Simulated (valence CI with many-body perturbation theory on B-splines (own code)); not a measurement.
## Bh XCIII in three bases

Calculated by valence CI with perturbative core correlation (CI+MBPT): five valence electrons over a frozen Dirac-Fock core [Ne], a basis of 9 s, 9 p, 8 d, 6 f, 3 g, 1 h functions for each j, with the one-electron correlation potential Σ1 (screened to all orders), the two-electron term Σ2, the three-electron term Σ3, Breit, model QED; selected single and double excitations, second order for the rest, scaled by the run's own slope (own B-spline code, finite nucleus).

No measured spectrum was set against this ion. As an estimate, large intervals hold to a few tenths of a per cent, small ones and those within an open d or f shell to about a per cent. Among the levels kept, up to 1300 cm⁻¹ of a level comes from second order outside the variational space, and about a tenth of that is noise between levels of different J, which matters for small intervals.

The reference run has the lowest level (3s^2 3p1/2^2 3p3/2) J=3/2 and an ionisation energy of 14503.1 eV. Its largest variational space holds 20000 state functions.

Levels are named by their leading jj configuration (3d3/2^4 stands for four electrons in 3d with j = 3/2), which in mixed levels can hold well under half, so a name can repeat and another be missing. Letters in brackets count levels of one name in rising energy.

Changed runs:
A. basis 6 s, 6 p, 5 d, 3 f, 1 g
B. basis 5 s, 5 p, 4 d, 2 f

Excitation energies of the reference run in cm⁻¹, and shifts in cm⁻¹:

| Level | Reference | A | B |
| --- | --- | --- | --- |
| (3s^2 3p1/2^2 3d3/2) J=3/2 | 3003990 | +291 | +718 |
| (3s^2 3p1/2^2 3d5/2) J=5/2 | 6753270 | +453 | +1129 |
| (3s^2 3p1/2 3p3/2^2) J=3/2 | 18396400 | -49 | -455 |
| (3s^2 3p1/2 3p3/2^2) J=5/2 | 18524300 | +139 | +120 |
| (3s^2 3p1/2 3p3/2^2) J=1/2 | 18734600 | +74 | +194 |
| (3s 3p1/2^2 3p3/2^2) J=5/2 | 21003600 | -126 | -626 |
| (3s^2 3p1/2 3p3/2 3d3/2) J=3/2 [a] | 21246100 | +23 | -337 |
| (3s^2 3p1/2 3p3/2 3d3/2) J=5/2 [a] | 21333600 | +244 | +180 |
| (3s^2 3p1/2 3p3/2 3d3/2) J=1/2 [a] | 21351600 | +10 | -228 |
| (3s^2 3p1/2 3p3/2 3d3/2) J=1/2 [b] | 21419000 | +47 | -76 |
| (3s^2 3p1/2 3p3/2 3d3/2) J=3/2 [b] | 21434600 | +170 | +139 |
| (3s^2 3p1/2 3p3/2 3d3/2) J=7/2 | 21471800 | +507 | +1084 |
| Ionisation energy (eV) | 14503.1 | -0.038 | -0.16 |

Cost: 3 timed runs behind this needed 17 to 34 s of wall time each, on one thread of Arm Neoverse V1. The hosts were shared, so the times are rough.
